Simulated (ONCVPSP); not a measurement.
Before and after: ONCV potential for radium (Ra)

ONCVPSP 4.0.1 input, shortened (lines: element, Z, core and valence counts, functional; n l f; lmax; l rc ep ncon nbas qcut; lloc lpopt rc5 dvloc0; l nproj debl; icmod fcfact rcfact), PW91, scalar-relativistic:

```
  Ra 88.00   13    3  -109134      upf
    1    0    2.00
    2    0    2.00
    2    1    6.00
    3    0    2.00
    3    1    6.00
    3    2   10.00
    4    0    2.00
    4    1    6.00
    4    2   10.00
    4    3   14.00
    5    0    2.00
    5    1    6.00
    5    2   10.00
    6    0    2.00
    6    1    6.00
    7    0    2.00
    2
    0    2.45    0.00    4    8    3.70
    1    2.35    0.00    4    7    3.20
    2    1.95    0.11    4    8    5.40
    4    5    1.60    6.00
    0    2    0.40
    1    3    2.00
    2    2    2.60
    0    0.00    0.00
```

All-electron outer shells of the reference configuration (PW91, scalar-relativistic, ld1.x):

```tsv
shell	level (eV)	outermost node (bohr)	outermost maximum (bohr)
6s	-35.03	0.86	1.53
6p	-16.62	0.98	1.84
7s	-3.32	2.00	4.10
```

Change: p: qcut 4.4.

Cutoffs: the cutoffs (Ha) at which the residual kinetic energy of the hardest occupied pseudo-wave falls to 1 and 0.1 mHa per electron; they do not see the model core or the augmentation charge, which bear on the density cutoff. Errors are all-electron minus pseudo energies relative to the spin-unpolarised reference configuration.

How do hardness, ghosts and transferability respond?

The potential gets softer (19 Ha and 26 Ha → 8.4 Ha and 24 Ha); both files keep a bound ghost (d); the errors of the 4 common tests hardly move.

| quantity | base | changed |
| --- | --- | --- |
| cutoff, loose | 19 Ha | 8.4 Ha |
| cutoff, tight | 26 Ha | 24 Ha |
| loose cutoff by channel | s 6.5 Ha, p 19 Ha | s 6.5 Ha, p 8.4 Ha |
| bound ghosts | d | d |
| GHOST(+) flags under 300 eV | s at 77.7 eV | s at 77.7 eV |
| error for 6s2 6p6 7s1, meV [ΔE 5.48 eV] | -0.9 | -0.9 |
| error for 6s2 6p6 7s0, meV [ΔE 15.67 eV] | -2.0 | -2.0 |
| error for 6s2 6p6 7s1.5, meV [ΔE 2.19 eV] | -0.4 | -0.4 |
| error for 6s2 6p6 7s1 7p1, meV [ΔE 2.36 eV] | +0.2 | +0.2 |
| s: phases at 2.48 bohr within 0.05 rad from the reference energy up to (Ha; the scan ends near 5) | 2.6 | 2.6 |
| p: phases at 2.38 bohr within 0.05 rad from the reference energy up to (Ha; the scan ends near 5) | to the end of the scan | to the end of the scan |
| d: phases at 1.98 bohr within 0.05 rad from the reference energy up to (Ha; the scan ends near 5) | to the end of the scan | to the end of the scan |

Base: The cutoffs count occupied waves only; projector 2 of the d channel, the hardest unoccupied one, needs 74 Ha at the loose tolerance. Changed file: The cutoffs count occupied waves only; projector 2 of the d channel, the hardest unoccupied one, needs 74 Ha at the loose tolerance. A true bound ghost makes a file unfit for plane-wave use even where its test errors are small: the radial tests pick states by their node count and pass the ghost by.

Run times: of two timed runs behind this, the shorter took 6.6 s of wall time and the longer 6.7 s, on one thread (processor not recorded).
